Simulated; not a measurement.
Computed with an electronic-structure code on PBE0-D4/def2-TZVP structures; ΔE is electronic, products minus reactants. CCSD(T)/CBS is the MP2 limit (def2-TZVPP, def2-QZVPP) plus CCSD(T) − MP2 in def2-TZVPP, frozen cores. DFT in def2-TZVPP. B3LYP here is the variant with VWN-RPA as its local correlation; programs differ in this. One conformer a species, not always the lowest.

Consider the redistribution: `CO[SiH2]OC` + `O[SiH](Cl)[SiH](Cl)Cl` → `CO[SiH](Cl)OC` + `O[SiH2][SiH](Cl)Cl`.

`CO[SiH2]OC`:

Z-matrix (Å, degrees):
```
C
O 1 1.410
H 1 1.095 2 111.2
H 1 1.096 2 111.6 3 121.2
H 1 1.091 2 108.4 3 -119.3
Si 2 1.636 1 123.5 3 -75.6
O 6 1.636 2 113.5 1 66.6
H 6 1.482 2 110.4 1 -50.3
H 6 1.483 2 104.4 1 -173.1
C 7 1.410 6 123.5 2 66.6
H 10 1.095 7 111.2 6 -75.6
H 10 1.091 7 108.4 6 165.1
H 10 1.096 7 111.7 6 45.6
```

`O[SiH](Cl)[SiH](Cl)Cl`:

```xyz
9

O     0.103    2.031    0.425
Si    0.370    0.805   -0.624
Cl   -0.995    0.798   -2.159
Si    0.093   -1.244    0.481
Cl   -0.035   -2.792   -0.848
Cl   -1.677   -1.057    1.517
H    -0.714    2.018    0.929
H     1.716    1.030   -1.191
H     1.140   -1.589    1.470
```

`CO[SiH](Cl)OC`:

Cartesian coordinates in Å:
```
C 0.484 2.580 -0.330
O 0.511 1.207 -0.657
Si 0.007 0.008 0.302
Cl -1.950 0.314 0.868
O 0.135 -1.339 -0.582
C -0.275 -2.625 -0.172
H 1.073 2.789 0.569
H -0.541 2.927 -0.170
H 0.917 3.131 -1.166
H 0.779 -0.070 1.562
H -0.010 -3.329 -0.961
H 0.226 -2.931 0.753
H -1.358 -2.661 -0.015
```

`O[SiH2][SiH](Cl)Cl`:

```xyz
9

O    -1.831   -0.921   -0.404
Si   -0.188   -1.028   -0.357
Si    0.701    0.891    0.658
Cl    2.715    1.019    0.279
Cl   -0.267    2.491   -0.215
H    -2.208   -0.128   -0.791
H     0.134   -2.248    0.422
H     0.423   -1.115   -1.712
H     0.522    1.039    2.120
```

```csv
level,ΔE (kJ/mol)
r2SCAN-D4,-4.8
ωB97X-V,-3.5
PBE0,-4.6
B3LYP,-4.4
CCSD/def2-TZVPP,-4.7
SCS-MP2/def2-QZVPP,-3.0
HF/CBS(def2),-8.8
CCSD/CBS(def2),-4.6
```

Q: What does CCSD(T)/CBS give? (Best estimate.)

A: Computed: -3.6 kJ/mol. The listed levels differ from it by -1.2, 0.1, -1.0, -0.8, -1.1, 0.6, -5.2, -1.0 kJ/mol.

Largest T1 diagnostic among the species: 0.011.

In def2-TZVPP, CCSD(T) changes the Hartree–Fock value by +4.6 kJ/mol (the triples alone add +1.0 kJ/mol) and MP2 changes it by +5.8 kJ/mol.

CCSD(T)/CBS has its own doubt, a few kJ/mol and more with outer-core shells, so smaller differences from it don't rank the levels.

Wall times of runs on species here (9 to 13 atoms): PBE0-D4/def2-TZVPP single point (4 runs), 3.1 to 14 s each on 2 to 4 threads, plus one NVIDIA H100 GPU for 2 of the runs; wB97X-V/def2-TZVPP single point (4 runs), 4.7 to 20 s each on 2 to 4 threads, plus one NVIDIA H100 GPU for 2 of the runs; PBE0-D4/def2-TZVP relaxation (4 runs), 31 to 56 s each on 2 to 4 threads, plus one NVIDIA H100 GPU for 2 of the runs; PBE0-D4/def2-TZVP vibrational analysis (2 runs), 2.4 to 3.4 min each on 4 threads. They ran on AMD EPYC 7R13 or Intel Xeon Platinum 8259CL (where recorded). Some hosts and some GPUs were shared, so the times are rough. The program was a development build.
